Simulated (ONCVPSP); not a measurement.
## Scattering properties, ONCV potential for Ra (Z = 88)

- Element: Ra
- Generator: ONCVPSP 4.0.1
- Type: optimised norm-conserving Vanderbilt (ONCV)
- Functional: PBE
- Relativity: scalar-relativistic
- Frozen core: [Xe] 4f14 5d10
- Valence charge: 10
- Reference configuration: 6s2 6p6 7s2
- Partial waves: 6s+7s: rc 2.75 bohr, ncon 4, nbas 7, qcut 4.1 1/bohr, 2 projectors; 6p: rc 2.60 bohr, ncon 3, nbas 6, qcut 6.3 1/bohr, 1 projector; d scattering state at 0.32 Ha: rc 2.95 bohr, ncon 4, nbas 9, qcut 3.1 1/bohr, 1 projector
- Local potential: polynomial inside 1.80 bohr (lpopt 5, dvloc0 3 Ha)
- Core correction: Teter function, fcfact 5.25, rcfact 1.7

In the d channel the program set the typed energies aside and used 0.050 Ha.

The phase is arctan(r·R′/R) of the radial function R(r), unwrapped; energies in Ha, scanned from -3 to 5 Ha. A pole is an energy at which the radial function vanishes at the test radius. The pseudo phase is shifted by a multiple of π to meet the all-electron one at the reference energy, and phase errors are pseudo minus all-electron; the curves can meet again beyond the range given. Levels narrower than the energy grid can be missing from the lists of poles. n/a: not evaluated, since a narrow level or a reset projector energy made the automatic matching unsafe.

```
channel  radius (bohr)  reference energy (Ha)  poles, all-electron      poles, pseudo  unbroken range about the reference energy with phases within 0.05 rad  phase error 1 Ha above the reference energy (rad)
      s           2.80                  -0.12          -1.15, 2.30  -1.15, 2.09, 3.10                                                              below 2.3                                             -0.004
      p           2.63                  -0.61          -0.12, 4.07        -0.12, 2.54                                                              below 0.6                                             -0.020
      d           2.99                   0.05           0.74, 4.04         0.70, 2.74                                                                    n/a                                                n/a
```

Note: no bound ghost flagged; GHOST(+) flagged for s at 75.9 eV.

Phases in the s channel:

| E (Ha) | all-electron | pseudo |
| --- | --- | --- |
| -2.98 | 1.365 | 1.365 |
| -2.54 | 1.330 | 1.330 |
| -2.10 | 1.264 | 1.264 |
| -1.66 | 1.010 | 1.010 |
| -1.22 | -1.486 | -1.486 |
| -0.78 | -1.778 | -1.778 |
| -0.34 | -1.980 | -1.980 |
| 0.10 | -2.543 | -2.544 |
| 0.54 | -3.971 | -3.974 |
| 0.98 | -4.434 | -4.438 |
| 1.42 | -4.582 | -4.588 |
| 1.86 | -4.659 | -4.673 |
| 2.30 | -4.713 | -4.762 |
| 2.74 | -4.760 | -7.681 |
| 3.18 | -4.815 | -7.868 |
| 3.62 | -4.899 | -7.930 |
| 4.06 | -5.109 | -8.005 |
| 4.50 | -6.353 | -8.165 |
| 4.94 | -7.478 | -9.034 |

Timing: the ONCVPSP run behind this took 11 s on one thread (processor not recorded).
